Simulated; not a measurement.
Reactions of BBrFH$_{3}$Si (`FB([SiH3])Br`).

Program: an electronic-structure code. Geometries: PBE0-D4/def2-TZVP. ΔE: electronic, gas phase. CCSD(T)/CBS adds triple-zeta CCSD(T) − MP2 to the extrapolated MP2 energy (def2 sets, frozen cores). This one scheme is used for every species. For Br outer-core shells are correlated without core-valence functions, which leaves a few kJ/mol of doubt a bond. Scalar relativity is left out up to krypton. Each species was taken in one conformer, which may not be the lowest.

**Question.** Order these by ΔE at CCSD(T)/CBS, lowest first. (Best estimate.)
A. `FB([SiH3])Br` + `CN[SiH](O)O` → `CN([SiH3])[SiH](O)O` + `FBBr`
B. `FB([SiH3])Br` + CH₄ → `CB(F)[SiH3]` + HBr
C. `FB([SiH3])Br` + `CC(=N)[SiH3]` → `C/C([SiH3])=N\[SiH3]` + `FBBr`
D. `FB([SiH3])Br` + `NB(O)O[SiH3]` → `NB(O[SiH3])O[SiH3]` + `FBBr`
E. `FB([SiH3])Br` + `O[Si]S` → `[SiH3]O[Si]S` + `FBBr`

**Answer.** E (-119.1 kJ/mol), D (-107.2 kJ/mol), A (-68.0 kJ/mol), C (-43.0 kJ/mol), B (+87.4 kJ/mol).

Largest T1 diagnostic: 0.015, for `O[Si]S`.

Wall-clock times of runs on species here: PBE0-D4/def2-TZVP vibrational analysis (9 runs), 1.7 s to 3.3 min each. They ran on 2 to 4 threads of various AMD EPYC, Arm Neoverse and Intel Xeon processors (where recorded). Some shared hosts; development build.
